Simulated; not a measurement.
Molecule: NH4, net charge 0, doublet state. 
Coordinates optimised at B3LYP-D3(BJ)/def2-TZVP:
SMILES: N.[H]
```xyz
5

N      0.1718     0.2172     0.1794
H     -0.2917    -0.4540     0.7796
H     -0.5334     0.6893    -0.3733
H      0.7830    -0.2884    -0.4502
H     -1.1605    -1.4673    -1.2118
```
Charge 0, spin multiplicity 2.

Basis-set convergence of Hartree-Fock and MP2 correlation energies (hartree) with the program. Correlated levels leave the core frozen unless marked. Open shells are spin-unrestricted. No spin-orbit coupling. No relativistic terms.

| basis | functions | E(HF) | E(corr, MP2) |
|---|---|---|---|
| def2-SVPD | 52 | -56.65273 | -0.20081 |
| def2-TZVPPD | 105 | -56.71756 | -0.23827 |
| def2-QZVPPD | 195 | -56.72034 | -0.25375 |

Extrapolating the two largest sets (X = 3 and 4) as X^-3: E(corr) = (64·(-0.25375) - 27·(-0.23827))/37 = -0.2650 Eh, an estimate of the basis-set limit. The largest set recovers 95.7 % of it, the smallest 75.8 %.
